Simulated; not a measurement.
Saddle point of C₂H₅AlCl₂, singlet (C₂H₅AlCl₂ ([CH3][CH2][Al]([Cl])[Cl]) → AlHCl₂ ([Cl][AlH][Cl]) + C₂H₄ (C=C); bonds formed: Al1–H4; bonds broken: Al1–C2, C3–H4), PBE0-D4/def2-TZVP structure:

Al1  (-0.699, -0.939, 0.165)
C2  (0.422, 0.755, 0.683)
C3  (0.597, 0.667, -0.701)
H4  (-0.243, -0.680, -1.405)
Cl5  (-2.750, -0.560, 0.413)
Cl6  (0.208, -2.674, 0.924)
H7  (1.211, 0.406, 1.338)
H8  (-0.284, 1.474, 1.080)
H9  (0.033, 1.302, -1.375)
H10  (1.506, 0.250, -1.121)
(Å)

Energies are electronic, without zero-point energy. Barriers and step energies count from the start structure reached by relaxing down the imaginary mode; all methods use the PBE0-D4 structures, on which another method's saddle can fall below an end. Basis: def2-TZVPP, with def2-QZVPP for the basis limit; cores frozen in the correlated methods. B3LYP uses VWN-RPA correlation. Extrapolation: Hartree–Fock as exp(−7.88 √X), correlation as X^−2.97.

```
      method  barrier (kcal/mol)  step energy (kcal/mol)
       SPW92                   ?                   27.18
      PBE-D4               35.90                   23.94
     BLYP-D4                   ?                   20.55
   r2SCAN-D4               36.06                   23.73
      B97M-V               36.74                   22.44
     PBE0-D4               38.65                   25.12
    B3LYP-D4               39.02                   22.05
  r2SCAN0-D4               38.59                   24.79
    BHLYP-D4               41.88                   22.84
CAM-B3LYP-D4               41.03                   23.65
     wB97X-V                   ?                   24.09
     wB97M-V               40.12                   22.81
      B2PLYP               40.73                   23.54
    PBE-QIDH               41.30                   25.97
  RPA on PBE               39.24                   21.89
          HF               45.44                   20.61
         MP2               42.59                   24.52
        CCSD               42.53                   23.16
     CCSD(T)               40.88                   22.63
```

**Question.** Fill in the withheld barriers. (Judge from chemistry; the value comes from the calculation.)

**Answer.** Computed: BLYP-D4 36.81; wB97X-V 40.97; SPW92 34.75 kcal/mol. Each is the energy of the saddle less that of the start structure, by the same method.

For comparison, the barrier by CCSD(T) at an estimated basis limit (MP2 extrapolated from triple and quadruple zeta, plus CCSD(T) − MP2 in triple zeta) is 40.72 kcal/mol.

No T1 diagnostic of these runs exceeds 0.013. The end structure is not quite a true minimum (one mode of 50i cm⁻¹).

Such eliminations are a main way in which metal alkyl precursors decompose in metal-organic vapour deposition.

Labels in which every atom is bracketed show which atoms are joined, not bond orders.

For scale, one of the runs: CCSD(T)/def2-TZVPP, 258 basis functions, launched by `dft run in.yaml --threads 4 --pin off --events-out ev --progress --plain --max-ram 9574MiB`. Time: 3 min of wall clock on 4 CPU threads of an Intel Xeon; the host was shared. Peak host memory: 5.5 GiB.
